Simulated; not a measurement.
The californium ion Cf+ inside a hard spherical wall (all orbitals vanish at R), configuration held at [Rn] 5f10 7s1 and not refilled when levels cross. Method: scalar-relativistic Kohn-Sham, LDA (Slater exchange, VWN5 correlation), spin-polarised, spherical densities, finite nucleus; open shells are filled with parallel spins first (spin-orbit coupling, left out, can overturn this in heavy ions); Fermi nuclear charge, rms radius 5.84 fm (estimated from 0.836 A^(1/3) + 0.57 fm); computed with a radial shooting solver on a logarithmic mesh with Libxc functionals. Eigenvalues in eV for spin up, with the zero of energy where the potential of the charges vanishes at infinity; a dash marks a level that is unbound or too diffuse for the functional's potential to be trusted. A positive occupied level is held by the wall or, in an anion where self-interaction has pushed it up, behind a barrier. The pressure on the wall is -dE/dV.

R (bohr)  E (hartree)  kinetic (hartree)    e(6s)    e(6p)    e(5f)    e(7s)  e(6d, empty)  e(7p, empty)  pressure (GPa)
free      -32896.9626          39750.709  -63.926  -31.720  -11.820  -10.010        -7.134        -5.488               0
10        -32896.9625          39750.711  -63.917  -31.711  -11.811  -10.000        -7.123        -5.407         0.00444
8         -32896.9605          39750.733  -63.835  -31.632  -11.731   -9.900        -7.025        -4.979           0.103
7         -32896.9548          39750.781  -63.679  -31.484  -11.576   -9.662        -6.827        -4.259           0.475
6         -32896.9351          39750.914  -63.315  -31.145  -11.213   -8.962        -6.321        -2.550            2.23
5         -32896.8652          39751.311  -62.468  -30.374  -10.344   -6.869        -5.009         1.698            11.8
4         -32896.5723          39752.849  -60.142  -28.231   -7.842    0.032        -1.150        13.508            86.0
3.5       -32896.0966          39755.270  -57.371  -25.496   -4.730    8.967         3.581        27.107             279
2.5       -32891.0966          39777.951  -39.793   -4.899   15.330   71.532        35.709        109.35            4750
2         -32878.2198          39829.443   -8.102   36.329   47.048   182.48        94.417        241.99           27500
1.5       -32822.1412          40033.395   107.91   185.72   136.04   517.55        283.58        620.86          240000

Time and hardware: 11 timed runs behind this took 0.29 to 0.37 s of wall time each (median 0.33 s), on one thread (processor not recorded).
